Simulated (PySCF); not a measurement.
Isomers of C7H15P and their computed core-level spectra.

The calculation used delta-SCF UKS SCAN, pcX-2 on the ionised atom, pcseg-1 elsewhere, spin-free X2C in PySCF 2.14.0. Geometries: PBE0-D3(BJ)/def2-SVP; isolated species, one conformer each.

Line lists (1s up to Mg, 2p3/2 beyond; areas count atoms within a level, one atom standing for each set equivalent by bonding):
1. C 1s: 288.78 (area 1), 288.99 (area 1), 290.04 (area 2), 290.07 (area 1), 290.16 (area 2) eV; P 2p3/2: 136.94 eV
2. C 1s: 290.04 (area 2), 290.20 (area 1), 290.30 (area 2), 290.35 (area 2) eV; P 2p3/2: 135.56 eV
3. C 1s: 289.90 (area 2), 290.06 (area 1), 290.41 (area 1), 290.46 (area 1), 290.48 (area 1), 290.51 (area 1) eV; P 2p3/2: 135.55 eV
4. C 1s: 289.88 (area 1), 290.16 (area 1), 290.30 (area 1), 290.40 (area 1), 290.45 (area 1), 290.51 (area 1), 290.71 (area 1) eV; P 2p3/2: 135.87 eV

Structures:
A. `C1CCCCCP1C`
B. `CCCP1CC(C)C1`
C. `C=C(C)PCCCC`
D. `C=CP(C)(C)(C)C=C`

Match each list to its structure.

- 1 = D: no other candidate has these counts of sites. C 1s: 288.78 sp3 carbon bound to phosphorus, 288.99 sp3 carbon bound to phosphorus, 290.04 alkene CH carbon (×2), 290.07 sp3 carbon bound to phosphorus, 290.16 terminal =CH2 carbon (×2); P 2p3/2: 136.94 phosphorus bonded to 5 C.
- 2 = A: no other candidate has these counts of sites. C 1s: 290.04 sp3 carbon bound to phosphorus (×2), 290.20 sp3 carbon bound to phosphorus, 290.30 ring CH2 carbon (×2), 290.35 ring CH2 carbon (×2); P 2p3/2: 135.56 phosphine phosphorus.
- 3 = B: no other candidate has these counts of sites. C 1s: 289.90 sp3 carbon bound to phosphorus (×2), 290.06 sp3 carbon bound to phosphorus, 290.41 methyl carbon, 290.46 chain CH2 carbon, 290.48 methyl carbon, 290.51 four-membered-ring carbon; P 2p3/2: 135.55 phosphine phosphorus.
- 4 = C: no other candidate has these counts of sites. C 1s: 289.88 terminal =CH2 carbon, 290.16 sp3 carbon bound to phosphorus, 290.30 fully substituted alkene carbon, 290.40 chain CH2 carbon, 290.45 chain CH2 carbon, 290.51 methyl carbon, 290.71 allylic carbon; P 2p3/2: 135.87 phosphine phosphorus.

For 2p shells one spin-free hole was relaxed; a mean-field spin–orbit operator and the ground-state splitting of the three 2p orbitals were then diagonalised within the shell. The shell's mean is (2 × 2p3/2 + 2p1/2)/3, and the degeneracies 2j + 1 give areas of 2:1. 1 of these hole states is spin-contaminated (⟨S²⟩ 0.86, against 0.75; counted from 0.85) and less certain.

Time and hardware: 4 timed runs behind this (inputs of 23 atoms) took 2.5 to 3.3 min of wall time each, on one thread of various Arm Neoverse and Intel Xeon processors. The hosts were shared with other jobs, which can slow a run.
